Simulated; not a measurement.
Bk49+, 48 electrons, occupied as [Kr] 4d10 4f2. Method: non-relativistic Kohn-Sham, PBE, spin-polarised, spherical densities, point nucleus; open shells are filled with parallel spins first (spin-orbit coupling, left out, can overturn this in heavy ions); relativity is left out, which matters for an element this heavy; computed with a radial shooting solver on a logarithmic mesh with Libxc functionals.

Radial electron density D(r) = 4 pi r^2 rho(r):

r (bohr)   D(r) (e/bohr)   spin D(r)
0.0007593          4.125  -0.0000231
0.0009808          6.594  -0.0000369
0.001267           10.41  -0.0000582
0.001637           16.17  -0.0000905
0.002114           24.59   -0.000138
0.002731           36.42   -0.000204
0.003528           52.10   -0.000292
0.004593           71.96   -0.000406
0.005934           92.94   -0.000533
0.007665           111.9   -0.000671
0.009901           123.9   -0.000831
0.01279            125.7    -0.00108
0.01652            120.1    -0.00158
0.02134            118.2    -0.00246
0.02757            132.9    -0.00327
0.03561            162.3   -0.000991
0.046              182.3      0.0162
0.05942            173.5      0.0907
0.07676            157.4       0.358
0.09915            165.9        1.15
0.1281             165.5        2.98
0.1654             116.9        5.89
0.2137             83.38        8.37
0.2783             93.43        7.85
0.3595             68.62        4.38
0.4643             21.74        1.28
0.5998             2.525       0.164
0.7748           0.08673     0.00742
1.001          0.0006533   0.0000844

D(r) has 4 maxima, at r = 0.0117, 0.0483, 0.114, 0.283 bohr, and minima at 0.0197, 0.0799, 0.217 bohr, inside which lie 1.89, 11.61, 29.79 electrons.

Time and hardware: the calculation behind this took 0.18 s on one thread (processor not recorded).
